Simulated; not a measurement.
Values are calculated unless marked as measured or tabulated.
Polarisability of the lawrencium ion Lr2+, [Rn] 5f14 7s1, at imaginary frequency. Code: a radial shooting solver on a logarithmic mesh with Libxc functionals. Model: scalar-relativistic Kohn-Sham, LB94 model potential, spin-polarised, spherical densities, finite nucleus; open shells are filled with parallel spins first (spin-orbit coupling, left out, can overturn this in heavy ions); Fermi nuclear charge, rms radius 5.95 fm (estimated from 0.836 A^(1/3) + 0.57 fm). Response by self-consistent Sternheimer equations with the Hartree and adiabatic LDA kernel, the relativistic mass of each level held fixed and spin-orbit coupling left out.

w (hartree)  alpha1(iw) (bohr^3)  alpha2(iw) (bohr^5)
0.00266                    19.83                318.4
0.0143                     19.80                309.6
0.0360                     19.60                269.7
0.0697                     19.00                198.2
0.118                      17.67                133.6
0.186                      15.43                93.45
0.280                      12.55                69.35
0.413                      9.657                51.97
0.605                      7.232                37.37
0.892                      5.318                25.17
1.35                       3.747                15.77
2.12                       2.403                8.970
3.59                       1.306                4.321
6.94                      0.5287                1.540
17.5                      0.1209               0.3044

Static values: alpha1 = 19.83 bohr^3 (2.939 angstrom^3; uncoupled 32.24), alpha2 = 318.7 bohr^5, alpha3 = 1169 bohr^7. C6 = 138.2, C8 = 5011, triple-dipole C9 = 1742 atomic units. One-pole (London) frequency 4 C6 / (3 alpha1^2) = 0.468 hartree, against 0.878 for minus the highest occupied eigenvalue.

The run behind this took 2.5 s of wall time on one thread (processor not recorded).
